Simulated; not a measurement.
Valence configurations of the seaborgium ion Sg+ (all share [Rn]). Calculated with a radial shooting solver on a logarithmic mesh with Libxc functionals: Dirac Kohn-Sham, PBE, spin-unpolarised, spherical densities, point nucleus; open shells are shared between the two j in proportion to 2j + 1. Energies are relative to 5f14 6d3 7s2; eigenvalues in eV.

| valence | E (eV) | e(5f5/2) | e(5f7/2) | e(6d3/2) | e(6d5/2) | e(7p1/2) |
|---|---|---|---|---|---|---|
| 5f14 6d3 7s2 | 0.000 | -40.373 | -36.674 | -12.790 | -11.198 | - |
| 5f14 6d4 7s1 | 2.577 | -38.799 | -35.104 | -11.821 | -10.312 | - |
| 5f14 6d3 7s1 7p1 | 7.243 | -42.204 | -38.504 | -14.287 | -12.628 | -9.645 |
| 5f14 6d3 7p2 | 14.767 | -43.959 | -40.257 | -15.691 | -13.966 | -10.528 |
| 5f13 6d4 7s2 | 28.662 | -46.158 | -42.334 | -14.144 | -12.339 | - |
| 5f14 6d1 7p4 | 29.090 | -50.988 | -47.271 | -20.508 | -18.484 | -12.989 |
| 5f14 6d4 7s0.5 7p0.5 | 6.011 | -39.701 | -36.005 | -12.568 | -11.024 | -8.756 |
| 5f14 6d2 7s1 7p2 | 13.164 | -45.726 | -42.020 | -16.768 | -14.958 | -10.975 |
| 5f12 6d5 7s2 | 61.846 | -51.969 | -48.019 | -15.454 | -13.441 | - |
| 5f13 6d3 7s2 7p1 | 35.070 | -49.838 | -46.007 | -16.823 | -14.866 | -10.405 |

NIST lists [Rn] 5f14 6d3 7s2 as the ground configuration; this level of theory agrees among the configurations tried. The energies are those of spherical spin-averaged densities, not of single terms.

Time and hardware: 10 timed runs behind this took 0.31 to 0.37 s of wall time each (median 0.34 s), on one thread (processor not recorded).
